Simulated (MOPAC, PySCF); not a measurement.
C$_{10}$H$_{7}$BS, SMILES `Bc1cc2ccsc2cc1C#C`, neutral singlet in the gas phase. 

Cartesian coordinates (Å):
SMILES: Bc1cc2ccsc2cc1C#C
```xyz
19

B     -2.6165    -0.7758    -0.6338
C     -1.1851    -0.3206    -0.2927
C     -0.2662    -1.2809     0.1447
C      1.0536    -0.9457     0.4744
C      2.1306    -1.7759     0.9356
C      3.2730    -1.0703     1.1494
S      3.1081     0.6223     0.8056
C      1.4485     0.4103     0.3544
C      0.5640     1.4002    -0.0781
C     -0.7455     1.0431    -0.4011
C     -1.6304     2.0750    -0.8411
C     -2.3498     2.9798    -1.2102
H     -3.4575    -0.0021    -1.0171
H     -2.8939    -1.9475    -0.5108
H     -0.5924    -2.3207     0.2300
H      2.0438    -2.8508     1.0972
H      4.2328    -1.4506     1.4981
H      0.8819     2.4403    -0.1658
H     -2.9990     3.7699    -1.5387
```
Charge 0, spin multiplicity 1.

All levels are single points at this geometry (PBE0-D3(BJ)/def2-SVP); Pople sets use spherical d functions. Orbital energies aren't observables, and empty levels follow the basis.

B3LYP/3-21G in PySCF gives HOMO (eV) = -6.20.

Question: Estimate the HOMO (eV) from each of these levels: PBE-D3(BJ)/def2-TZVP in PySCF; PBE0-D3(BJ)/def2-TZVP in PySCF; ωB97X-D3(BJ)/def2-TZVP in PySCF; B3LYP/6-311+G** in PySCF; B3LYP/6-31G* in PySCF; M06-2X/6-31G* in PySCF; SVWN5/6-31G* in PySCF; HF/3-21G in PySCF; HF/STO-3G in PySCF; AM1 in MOPAC; PM3 in MOPAC; PM7 in MOPAC.

Answer: 
```json
[
 {"level": "PBE-D3(BJ)/def2-TZVP in PySCF", "HOMO (eV)": "-5.66"},
 {"level": "PBE0-D3(BJ)/def2-TZVP in PySCF", "HOMO (eV)": "-6.52"},
 {"level": "ωB97X-D3(BJ)/def2-TZVP in PySCF", "HOMO (eV)": "-8.53"},
 {"level": "B3LYP/6-311+G** in PySCF", "HOMO (eV)": "-6.35"},
 {"level": "B3LYP/6-31G* in PySCF", "HOMO (eV)": "-6.03"},
 {"level": "M06-2X/6-31G* in PySCF", "HOMO (eV)": "-7.28"},
 {"level": "SVWN5/6-31G* in PySCF", "HOMO (eV)": "-5.54"},
 {"level": "HF/3-21G in PySCF", "HOMO (eV)": "-8.24"},
 {"level": "HF/STO-3G in PySCF", "HOMO (eV)": "-6.11"},
 {"level": "AM1 in MOPAC", "HOMO (eV)": "-8.62"},
 {"level": "PM3 in MOPAC", "HOMO (eV)": "-8.95"},
 {"level": "PM7 in MOPAC", "HOMO (eV)": "-8.66"}
]
```
